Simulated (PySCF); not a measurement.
**`C[C@@H]1C[C@H]1S(C)(=O)=O`, C5H10O2S**

Geometry:
| atom | x (Å) | y (Å) | z (Å) |
| --- | --- | --- | --- |
| C1 | -2.623 | 0.424 | -0.458 |
| C2 | -1.352 | -0.298 | -0.094 |
| C3 | -0.596 | 0.057 | 1.147 |
| C4 | -0.034 | 0.404 | -0.194 |
| S5 | 1.360 | -0.594 | -0.722 |
| C6 | 2.725 | -0.014 | 0.331 |
| O7 | 1.681 | -0.272 | -2.085 |
| O8 | 1.093 | -1.968 | -0.396 |
| H9 | -2.568 | 1.470 | -0.167 |
| H10 | -2.795 | 0.369 | -1.531 |
| H11 | -3.471 | -0.033 | 0.049 |
| H12 | -1.327 | -1.343 | -0.375 |
| H13 | -0.960 | 0.859 | 1.772 |
| H14 | -0.111 | -0.745 | 1.683 |
| H15 | 0.031 | 1.424 | -0.537 |
| H16 | 3.588 | -0.633 | 0.123 |
| H17 | 2.929 | 1.018 | 0.079 |
| H18 | 2.423 | -0.120 | 1.364 |

The calculation used PySCF, TDDFT LC-wPBE/def2-SVPD circular dichroism and optical rotation, one conformer, gas phase. Geometry: GFN2-xTB.

The molecule is flexible and this is one conformer; a measurement averages over conformers.

Q: Draw the ECD and absorption spectra from the lowest 12 states, each a Gaussian of half-width 0.35 eV at 1/e height.

A: 
| E (eV) | λ (nm) | Δε (L mol⁻¹ cm⁻¹) | ε (L mol⁻¹ cm⁻¹) |
| --- | --- | --- | --- |
| 7.85 | 158 | +1.92 | 24 |
| 7.95 | 156 | +3.98 | 54.8 |
| 8.05 | 154 | +6.96 | 116 |
| 8.15 | 152 | +10.18 | 239 |
| 8.25 | 150 | +12.17 | 492 |
| 8.35 | 149 | +11.18 | 997 |
| 8.45 | 147 | +6.06 | 1900 |
| 8.55 | 145 | -2.88 | 3300 |
| 8.65 | 143 | -13.60 | 5070 |
| 8.75 | 142 | -22.84 | 6880 |
| 8.85 | 140 | -27.28 | 8320 |
| 8.95 | 139 | -25.07 | 9140 |
| 9.05 | 137 | -17.06 | 9400 |
| 9.15 | 136 | -6.76 | 9350 |
| 9.25 | 134 | +1.40 | 9140 |
| 9.35 | 133 | +4.48 | 8690 |
| 9.45 | 131 | +2.61 | 7820 |

Δε uses R in velocity form, ε uses f in length form. Only the states computed contribute, so the short-wavelength end is incomplete.

The PySCF run behind this (18 atoms in its input) needed 1.9 min of wall time on one thread of Intel Xeon Platinum 8488C, with a peak memory of 1.1 GiB. The host was shared, so the time is rough.
